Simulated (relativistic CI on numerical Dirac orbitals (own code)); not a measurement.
**Calculated levels, Lr⁴⁹⁺**

Method of calculation: Dirac-Coulomb-Breit CI, separate exchange-only KLI orbitals for each configuration, model QED (radiative potential, 1s self-energy scaled to tabulated hydrogen-like ionisation energies), unscaled Slater integrals (own radial code, finite nucleus).

CI space (outside the closed core [Ar] 3d10 4d10): 4s2.4p6.4f8, 4s2.4p6.4f7.5s, 4s2.4p5.4f9, 4s.4p6.4f9, 4p6.4f9.5s. Levels of other configurations are missing.

The lowest level is 4s2.4p6.4f8 5G_6, with 31 % of that term; Hund's rules for 4s2.4p6.4f8 give 7F with J = 6, of which the calculation keeps J, while another term leads.

```
No.  Configuration  Term   J  E (cm⁻¹)   %  Landé g  jj configuration (%)
  1    4s2.4p6.4f8    5G   6         0  31    1.223          4f7/2^2 (91)
  2    4s2.4p6.4f8    3F   4     14904  26    1.227          4f7/2^2 (93)
  3    4s2.4p6.4f8    3P   2     63448  25    1.264          4f7/2^2 (88)
  4    4s2.4p6.4f8    3P   0    131972  43                   4f7/2^2 (68)
  5    4s2.4p6.4f8    7F   5    158611  37    1.314  4f5/2^5 4f7/2^3 (90)
  6    4s2.4p6.4f8    7F   6    165905  34    1.154  4f5/2^5 4f7/2^3 (86)
  7    4s2.4p6.4f8    7F   3    174822  26    1.282  4f5/2^5 4f7/2^3 (91)
  8    4s2.4p6.4f8    5D   4    198893  28    1.116  4f5/2^5 4f7/2^3 (90)
  9    4s2.4p6.4f8    5D   1    204017  38    1.268  4f5/2^5 4f7/2^3 (87)
 10    4s2.4p6.4f8    3M  10    204319  40    1.088  4f5/2^5 4f7/2^3 (97)
 11    4s2.4p6.4f8    3I   7    211049  28    1.104  4f5/2^5 4f7/2^3 (98)
 12    4s2.4p6.4f8    3K   8    228252  35    1.094  4f5/2^5 4f7/2^3 (96)
 13    4s2.4p6.4f8    3G   5    232442  23    1.105  4f5/2^5 4f7/2^3 (95)
 14    4s2.4p6.4f8    3L   9    237623  30    1.097  4f5/2^5 4f7/2^3 (95)
 15    4s2.4p6.4f8    3H   6    246375  30    1.071  4f5/2^5 4f7/2^3 (96)
 16    4s2.4p6.4f8    3F   3    246599  20    0.998  4f5/2^5 4f7/2^3 (93)
 17    4s2.4p6.4f8    3H   5    248011  25    1.120  4f5/2^5 4f7/2^3 (98)
 18    4s2.4p6.4f8    3F   2    259949  39    0.817  4f5/2^5 4f7/2^3 (89)
 19    4s2.4p6.4f8    3I   7    261162  30    1.076  4f5/2^5 4f7/2^3 (96)
 20    4s2.4p6.4f8    3P   2    282007  24    1.462  4f5/2^5 4f7/2^3 (83)
 21    4s2.4p6.4f8    5D   3    288318  28    1.313  4f5/2^5 4f7/2^3 (91)
 22    4s2.4p6.4f8    3F   4    288510  22    1.179  4f5/2^5 4f7/2^3 (82)
 23    4s2.4p6.4f8    3H   6    293800  24    1.120  4f5/2^5 4f7/2^3 (89)
 24    4s2.4p6.4f8    3H   4    296851  32    0.954  4f5/2^5 4f7/2^3 (92)
 25    4s2.4p6.4f8    3K   8    299616  35    1.086  4f5/2^5 4f7/2^3 (92)
 26    4s2.4p6.4f8    3F   2    303179  27    1.086  4f5/2^5 4f7/2^3 (81)
 27    4s2.4p6.4f8    3H   5    316074  23    1.039  4f5/2^5 4f7/2^3 (85)
 28    4s2.4p6.4f8    3P   0    324367  46           4f5/2^5 4f7/2^3 (51)
 29    4s2.4p6.4f8    3P   1    330875  28    0.862  4f5/2^5 4f7/2^3 (86)
 30    4s2.4p6.4f8    3I   7    334540  33    1.098  4f5/2^5 4f7/2^3 (94)
```

Energies count from the lowest computed level. Filled j subshells are mostly left out of the jj labels.

The mean weight of the leading LS term, summed over parents, in these 30 levels is 30 %, and that of the leading jj configuration (from the same eigenvectors) 89 %, so jj coupling describes them better and the LS labels are nominal.

At this charge energies of transitions that change n are usually good to better than 1 %, and those within a shell (Δn = 0) to a few per cent.

LS names give the leading component of a level, which can be under half, so a name can repeat, a term be missing and a line seem to break the LS rules.

Run time: the calculation behind this took 2.5 s (wall time) on one thread (processor not recorded).
